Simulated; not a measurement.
```yaml
crystal:
  periodic: [false, false, false]
  atoms:
    - {symbol: C, position_ang: [2.169017, -0.627145, -0.523350]}
    - {symbol: C, position_ang: [1.191102, -0.467993, -0.392861]}
    - {symbol: Hf, position_ang: [0.000102, -0.000745, 0.000005]}
    - {symbol: C, position_ang: [-0.782337, -0.050450, -1.211442]}
    - {symbol: C, position_ang: [-1.221864, -0.063155, -1.890341]}
    - {symbol: C, position_ang: [0.072588, 1.220382, 0.444332]}
    - {symbol: C, position_ang: [0.094748, 1.906273, 0.805815]}
    - {symbol: C, position_ang: [-0.549146, -0.777986, 1.085961]}
    - {symbol: C, position_ang: [-0.854267, -1.215648, 1.452605]}
    - {symbol: H, position_ang: [2.853161, -0.963227, -0.801930]}
    - {symbol: H, position_ang: [-1.607485, -0.094834, -2.131310]}
    - {symbol: H, position_ang: [0.144901, 2.926099, 1.059076]}
    - {symbol: H, position_ang: [-0.962464, -1.598885, 2.229712]}
basis:
  gaussian: {orbitals: x2c-TZVPPall}
hamiltonian: {xc: {name: wB97X}}
output: {forces: true}
```

```sh
$ dft run in.yaml --threads 2 --pin off --events-out ev --progress --plain --max-ram 32768MiB --backend cuda --devices 0, --max-vram 18GiB
```

Shortened log:

```
Functional definition: wB97X
2577 factors; their error is unknown
484 factors; integrals over basis functions are off by at most 5.4e-6 eV
mean field evaluation 1: about -418488.0368 eV, gradient 1.8e2 eV
mean field evaluation 2: about -418417.9271 eV, gradient 2.3e2 eV
mean field evaluation 4: about -418538.7700 eV, gradient 3.4e1 eV
mean field evaluation 8: about -418539.9091 eV, gradient 8.6e-1 eV
mean field evaluation 16: about -418540.1897 eV, gradient 1.4e-2 eV
mean field -418540.18968745 eV, -15381.0682742838 hartree, gradient 8.9e-5 eV, S^2 0.000000; 0 other end points of the search recorded, 0 dependent functions left out
reference -418540.18962320 eV, -15381.0682719228 hartree; 62, 62 occupied and 339, 339 virtual orbitals, 2577 factors
Total energy: -418540.18962320 eV, -15381.0682719228 hartree
Relativity: scalar
Atom 0 at     2.169017    -0.627145    -0.523350 Å, force    23.386918     1.847041     1.443230 eV/Å
Atom 1 at     1.191102    -0.467993    -0.392861 Å, force     8.123964   -14.522296   -11.613739 eV/Å
Atom 2 at     0.000102    -0.000745     0.000005 Å, force   -15.793623   -18.524412    -0.650893 eV/Å
Atom 3 at    -0.782337    -0.050450    -1.211442 Å, force    57.168074     0.724311    82.784790 eV/Å
Atom 4 at    -1.221864    -0.063155    -1.890341 Å, force    96.281797    11.873584    -1.930061 eV/Å
Atom 5 at     0.072588     1.220382     0.444332 Å, force    -2.774434   -94.506658   -58.043626 eV/Å
Atom 6 at     0.094748     1.906273     0.805815 Å, force     5.672670   156.299253    79.975420 eV/Å
Atom 7 at    -0.549146    -0.777986     1.085961 Å, force   149.669244   216.689249  -173.133030 eV/Å
Atom 8 at    -0.854267    -1.215648     1.452605 Å, force  -160.067732  -229.807210   193.093374 eV/Å
Atom 9 at     2.853161    -0.963227    -0.801930 Å, force    18.733539    -8.247768    -6.802202 eV/Å
Atom 10 at    -1.607485    -0.094834    -2.131310 Å, force  -176.192201   -14.169152  -115.747130 eV/Å
Atom 11 at     0.144901     2.926099     1.059076 Å, force     0.000548     0.026633     0.879698 eV/Å
Atom 12 at    -0.962464    -1.598885     2.229712 Å, force    -4.208764    -7.682575     9.744170 eV/Å
Dipole moment:    -0.125383     0.166110     0.296750 e Å
```

Task: What is wrong with this run?

Result: The geometry is squeezed to about two thirds of its size. Self-consistency was reached. The result belongs to that input, not to the molecule as meant.
